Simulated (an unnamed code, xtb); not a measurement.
Two isomers of C3H9BFN

Structure X: `C=CC[B@H-]([NH3+])F`, a singlet. Structure Y: `C[C@H](F)CBN`, a singlet. Both are isolated molecules in the gas phase, relaxed with PBE-D3(BJ)/def2-SVP, each in the lowest conformer that the search found.

Runs give these differences E(Y) − E(X): GFN2-xTB −10.0 kcal/mol; HF/STO-3G −28.3 kcal/mol (at GFN2-xTB geometries); r2SCAN-D4/def2-SVP +5.1 kcal/mol (at GFN2-xTB geometries).

**Question.** Estimate E(Y) − E(X) at the level CCSD(T)/def2-SVP + ΔMP2/def2-TZVPP.

**Answer.** Calculated at CCSD(T)/def2-SVP + ΔMP2/def2-TZVPP: E(Y) − E(X) = +7.2 kcal/mol, so structure X lies lower.

The same difference at several levels:

```tsv
level	geometry	E(Y) − E(X) (kcal/mol)	departure from the last row (kcal/mol)	job, with rough time for the two
GFN2-xTB	GFN2-xTB	−10.0	−17.3	optimisation
HF/STO-3G	GFN2-xTB	−28.3	−35.5	single point, 0.74 s
r2SCAN-D4/def2-SVP	GFN2-xTB	+5.1	−2.1	single point, 3.8 s
PBE-D3(BJ)/def2-SVP	PBE-D3(BJ)/def2-SVP	+7.5	+0.2	optimisation, 46 s
HF/def2-SVP	PBE-D3(BJ)/def2-SVP	+0.9	−6.4	part of the CCSD(T) run
MP2/def2-SVP	PBE-D3(BJ)/def2-SVP	+8.7	+1.4	part of the CCSD(T) run
CCSD(T)/def2-SVP	PBE-D3(BJ)/def2-SVP	+7.8	+0.6	single point
CCSD(T)/def2-SVP + ΔMP2/def2-TZVPP	PBE-D3(BJ)/def2-SVP	+7.2		single point, 72 s
```

As drawn, Y has 1 C–C, 1 C–F, 1 C–H in place of 1 C=C, 1 B–F, 1 N–H.

GFN2-xTB, HF/STO-3G put the two in the other order. The largest departure from CCSD(T)/def2-SVP + ΔMP2/def2-TZVPP is that of HF/STO-3G, 35.5 kcal/mol. The last row adds to CCSD(T) the change of the MP2 difference between the two basis sets, here −0.6 kcal/mol.

With thermal terms from frequencies at re-optimised GFN2-xTB minima (ideal gas, soft modes damped towards free rotors, one conformer each, 298.15 K, 1 atm): the zero-point term adds +0.6 kcal/mol; ΔH is +7.9 and ΔG +7.5 kcal/mol.

The correlated steps freeze 6 core orbitals. Programs: unnamed code, xtb 6.7.1; the last row on 2 threads of Intel(R) Xeon(R) Processor @ 2.70GHz on a shared host.
